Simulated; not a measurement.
Program: an electronic-structure code. Geometries: PBE0-D4/def2-TZVP. ΔE: electronic, gas phase. CBS: MP2 limit from def2 TZ/QZ plus the TZ coupled-cluster correction, frozen cores. Functionals use def2-TZVPP. B3LYP here is the variant with VWN-RPA as its local correlation; programs differ in this. HSE06 is defined as in plane-wave codes. For Ga outer-core shells are correlated without core-valence functions, which leaves a few kJ/mol of doubt a bond. Scalar relativity is left out up to krypton. Each species was taken in one conformer, which may not be the lowest.

`[SiH3][CH]([SiH3])[GaH2]` → `[SiH3]C[SiH2][GaH2]`  (isomerisation)

```json
{"level": "LDA (SPW92)", "ΔE (kJ/mol)": "-29.9", "difference from CCSD(T)/CBS": "-27.9"}
{"level": "PBE-D4", "ΔE (kJ/mol)": "-21.6", "difference from CCSD(T)/CBS": "-19.6"}
{"level": "revPBE-D4", "ΔE (kJ/mol)": "-17.9", "difference from CCSD(T)/CBS": "-15.9"}
{"level": "BLYP-D4", "ΔE (kJ/mol)": "-10.9", "difference from CCSD(T)/CBS": "-8.9"}
{"level": "r2SCAN-D4", "ΔE (kJ/mol)": "-13.7", "difference from CCSD(T)/CBS": "-11.7"}
{"level": "B97M-V", "ΔE (kJ/mol)": "-15.0", "difference from CCSD(T)/CBS": "-13.0"}
{"level": "PBE0-D4", "ΔE (kJ/mol)": "-16.9", "difference from CCSD(T)/CBS": "-14.9"}
{"level": "B3LYP-D4", "ΔE (kJ/mol)": "-8.6", "difference from CCSD(T)/CBS": "-6.6"}
{"level": "r2SCANh-D4", "ΔE (kJ/mol)": "-12.7", "difference from CCSD(T)/CBS": "-10.7"}
{"level": "r2SCAN0-D4", "ΔE (kJ/mol)": "-11.4", "difference from CCSD(T)/CBS": "-9.4"}
{"level": "HSE06-D4", "ΔE (kJ/mol)": "-16.8", "difference from CCSD(T)/CBS": "-14.8"}
{"level": "CAM-B3LYP-D4", "ΔE (kJ/mol)": "-5.5", "difference from CCSD(T)/CBS": "-3.5"}
{"level": "ωB97X-V", "ΔE (kJ/mol)": "-6.1", "difference from CCSD(T)/CBS": "-4.1"}
{"level": "ωB97M-V", "ΔE (kJ/mol)": "-6.8", "difference from CCSD(T)/CBS": "-4.8"}
{"level": "B2PLYP", "ΔE (kJ/mol)": "-3.5", "difference from CCSD(T)/CBS": "-1.5"}
{"level": "PBE-QIDH", "ΔE (kJ/mol)": "-7.2", "difference from CCSD(T)/CBS": "-5.2"}
{"level": "PBE", "ΔE (kJ/mol)": "-21.5", "difference from CCSD(T)/CBS": "-19.5"}
{"level": "BLYP", "ΔE (kJ/mol)": "-10.6", "difference from CCSD(T)/CBS": "-8.6"}
{"level": "r2SCAN", "ΔE (kJ/mol)": "-13.7", "difference from CCSD(T)/CBS": "-11.7"}
{"level": "PBE0", "ΔE (kJ/mol)": "-16.9", "difference from CCSD(T)/CBS": "-14.9"}
{"level": "B3LYP", "ΔE (kJ/mol)": "-8.4", "difference from CCSD(T)/CBS": "-6.4"}
{"level": "r2SCANh", "ΔE (kJ/mol)": "-12.8", "difference from CCSD(T)/CBS": "-10.8"}
{"level": "r2SCAN0", "ΔE (kJ/mol)": "-11.4", "difference from CCSD(T)/CBS": "-9.4"}
{"level": "HSE06", "ΔE (kJ/mol)": "-16.7", "difference from CCSD(T)/CBS": "-14.7"}
{"level": "BHLYP", "ΔE (kJ/mol)": "-3.0", "difference from CCSD(T)/CBS": "-1.0"}
{"level": "CAM-B3LYP", "ΔE (kJ/mol)": "-5.4", "difference from CCSD(T)/CBS": "-3.4"}
{"level": "LC-ωPBE", "ΔE (kJ/mol)": "-9.2", "difference from CCSD(T)/CBS": "-7.2"}
{"level": "RPA@PBE/def2-TZVPP", "ΔE (kJ/mol)": "0.4", "difference from CCSD(T)/CBS": "2.4"}
{"level": "HF/def2-SVP", "ΔE (kJ/mol)": "13.7", "difference from CCSD(T)/CBS": "15.7"}
{"level": "MP2/def2-SVP", "ΔE (kJ/mol)": "8.9", "difference from CCSD(T)/CBS": "10.9"}
{"level": "CCSD(T)/def2-SVP", "ΔE (kJ/mol)": "2.4", "difference from CCSD(T)/CBS": "4.4"}
{"level": "HF/def2-TZVPP", "ΔE (kJ/mol)": "11.9", "difference from CCSD(T)/CBS": "13.9"}
{"level": "MP2/def2-TZVPP", "ΔE (kJ/mol)": "3.8", "difference from CCSD(T)/CBS": "5.8"}
{"level": "SCS-MP2/def2-TZVPP", "ΔE (kJ/mol)": "6.1", "difference from CCSD(T)/CBS": "8.1"}
{"level": "CCSD/def2-TZVPP", "ΔE (kJ/mol)": "-1.6", "difference from CCSD(T)/CBS": "0.4"}
{"level": "CCSD(T)/def2-TZVPP", "ΔE (kJ/mol)": "-3.1", "difference from CCSD(T)/CBS": "-1.1"}
{"level": "HF/def2-QZVPP", "ΔE (kJ/mol)": "12.7", "difference from CCSD(T)/CBS": "14.7"}
{"level": "MP2/def2-QZVPP", "ΔE (kJ/mol)": "4.7", "difference from CCSD(T)/CBS": "6.7"}
{"level": "SCS-MP2/def2-QZVPP", "ΔE (kJ/mol)": "7.0", "difference from CCSD(T)/CBS": "9.0"}
{"level": "CCSD/CBS(def2)", "ΔE (kJ/mol)": "-0.5", "difference from CCSD(T)/CBS": "1.5"}
{"level": "CCSD(T)/CBS", "ΔE (kJ/mol)": "-2.0", "difference from CCSD(T)/CBS": "0"}
```

Largest T1 diagnostic among the species: 0.013.

At CCSD(T), def2-SVP lies +4.4 kJ/mol from the extrapolated value and def2-TZVPP −1.1 kJ/mol. Leaving LDA and LC-ωPBE aside and taking each functional with its dispersion term where it has one, the values, not all of them listed here, spread over 18.3 kJ/mol, from PBE-D4 to BHLYP-D4. LDA lies −8.4 kJ/mol from PBE without D4. In def2-TZVPP, CCSD(T) changes the Hartree–Fock value by −14.9 kJ/mol (the triples alone add −1.5 kJ/mol) and MP2 changes it by −8.1 kJ/mol.

CCSD(T)/CBS has its own doubt, a few kJ/mol and more with outer-core shells, so smaller differences from it don't rank the levels.

Wall-clock times of runs on species here (13 atoms): revPBE-D4/def2-TZVPP single point (2 runs), 3 to 3.2 s each; BHLYP-D4/def2-TZVPP single point (2 runs), 5.5 s each; r2SCAN-D4/def2-TZVPP single point (2 runs), 7.5 to 8 s each; r2SCANh-D4/def2-TZVPP single point (2 runs), 9.5 s each; wB97M-V/def2-TZVPP single point (2 runs), 19 to 21 s each; CCSD(T)/def2-TZVPP single point (2 runs), 5 to 5.1 min each. They ran on 4 threads of Arm Neoverse V1 or Arm Neoverse V2. The hosts were shared with other jobs. The program was a development build.
